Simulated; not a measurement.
Ce4+, 54 electrons, occupied as [Kr] 4d10 5s2 5p4 6s2 (not the ground configuration). Calculated with a radial shooting solver on a logarithmic mesh with Libxc functionals: Dirac Kohn-Sham, PBEsol, spin-unpolarised, spherical densities, point nucleus; open shells fill j = l - 1/2 first.

Spin-orbit splittings of the eigenvalues, e(l+1/2) - e(l-1/2), with zeta = 2 splitting/(2l+1) and mean radii in bohr:

| shell | occ. | splitting (eV) | zeta (eV) | <r> j=l-1/2 | <r> j=l+1/2 |
|---|---|---|---|---|---|
| 2p | 6 | 446.2 | 297.5 | 0.08797 | 0.09417 |
| 3p | 6 | 87.68 | 58.45 | 0.2682 | 0.2803 |
| 3d | 10 | 18.83 | 7.531 | 0.2514 | 0.2552 |
| 4p | 6 | 19.12 | 12.75 | 0.6529 | 0.6795 |
| 4d | 10 | 3.395 | 1.358 | 0.7296 | 0.7388 |
| 5p | 4 | 3.556 | 2.371 | 1.552 | 1.611 |
| 5d | 0 | 0.4915 | 0.1966 | 1.992 | 2.013 |
| 6p | 0 | 0.9132 | 0.6088 | 3.242 | 3.332 |

Timing: the run behind this took 0.17 s on one thread (processor not recorded).
